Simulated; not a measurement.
Basis-set extrapolation for C2H6AlClO2 (`C[O][Al]([OH])[CH2]Cl`) (PBE0-D4/def2-TZVP geometry, frozen core, the Gaussian-basis code of the program). Multiplicity 1, RHF reference.

```csv
,def2-TZVPP,def2-QZVPP
HF,-930.604429,-930.635796
MP2 correlation,-1.087504,-1.174626
CCSD(T) correlation,-1.175382,not run
```

Energies in hartree. Use E(X) = E(∞) + A·exp(−7.88·√X) for Hartree–Fock and E(X) = E(∞) + B·X^(−2.97) for correlation, with X = 3 and 4, and add CCSD(T) minus MP2 of the smaller set to the MP2 limit.

Q: What is the CCSD(T) energy at the basis-set limit?

A: HF limit: -930.635796 + (-0.031367) × 0.13774 = -930.64012. MP2 limit: -1.174626 + (-0.087122) × 0.74074 = -1.23916. Higher-order term: -1.175382 − (-1.087504) = -0.08788. Total: -931.96716 hartree, 117.6 kcal/mol below CCSD(T)/def2-TZVPP.

Wall time of a run on this molecule: PBE0-D4/def2-TZVP relaxation, 46 s. It ran on one NVIDIA H100 GPU, with 2 threads of AMD EPYC 7R13. Shared host and GPU; development build.
